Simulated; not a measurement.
Ideal-gas functions of `N[Si@@H]1S[Si@]1(F)Cl` at 600 K and 1 bar, from a frequency run at PBE0-D4/def2-TZVP.

Molar mass 159.72 g/mol, point group C1 (symmetry number 1), electronic degeneracy 1, moments of inertia 242.919, 451.933, 529.484 u Å². Harmonic wavenumbers (cm⁻¹, unscaled): 79, 121, 166, 226, 232, 243, 254, 352, 362, 437, 535, 633, 655, 739, 897, 903, 949, 1574, 2257, 3611, 3712.

Use S(trans) = R[1.5 ln M + 2.5 ln T − 1.1517]; rotational temperatures θ = 24.2544 K / I; S(rot) = R[ln(√π/σ · √(T³/θAθBθC)) + 1.5]; for each mode x = 1.438777 ν̃/T, S = R[x/(eˣ − 1) − ln(1 − e⁻ˣ)] and H = RT x/(eˣ − 1); 1 cm⁻¹ = 0.0119627 kJ/mol; R = 8.31446 J/(mol·K).

Problem. By hand: the entropy, in J/(mol·K).

Solution. Translation 186.7. Rotation: θ = 0.0998, 0.0537, 0.0458 K, giving 131.6. Vibration, mode by mode: 22.16, 18.63, 16.03, 13.51, 13.30, 12.92, 12.56, 9.97, 9.75, 8.30, 6.79, 5.60, 5.37, 4.57, 3.38, 3.35, 3.07, 0.93, 0.24, 0.01, 0.01, in all 170.4. Electronic 0.0. Sum 488.7 J/(mol·K).

Problem. By hand: H − E and G − E in kJ/mol, counted from the electronic energy.

Solution. Zero-point energy ½ × 18937 × 0.0119627 = 113.3; thermal vibration 49.9; translation, rotation and pV give 4 RT = 20.0. H − E = 183.2 kJ/mol, and G − E = 183.2 − 600 × 488.7/1000 = -110.0 kJ/mol.

Vibration gives 35 % of the entropy, 40.8 J/(mol·K) of it from the modes under 150 cm⁻¹: soft modes count most, and the harmonic formula is weakest for them. The sum counts one conformer and one mirror image; others add a mixing term.

Wall-clock times of runs on this molecule (9 atoms): PBE0-D4/def2-TZVP relaxation, 29 s; PBE0-D4/def2-TZVP vibrational analysis, 98 s. They ran on 4 threads of Intel Xeon 6975P-C. The hosts were shared, so the times are rough. The program was a development build.
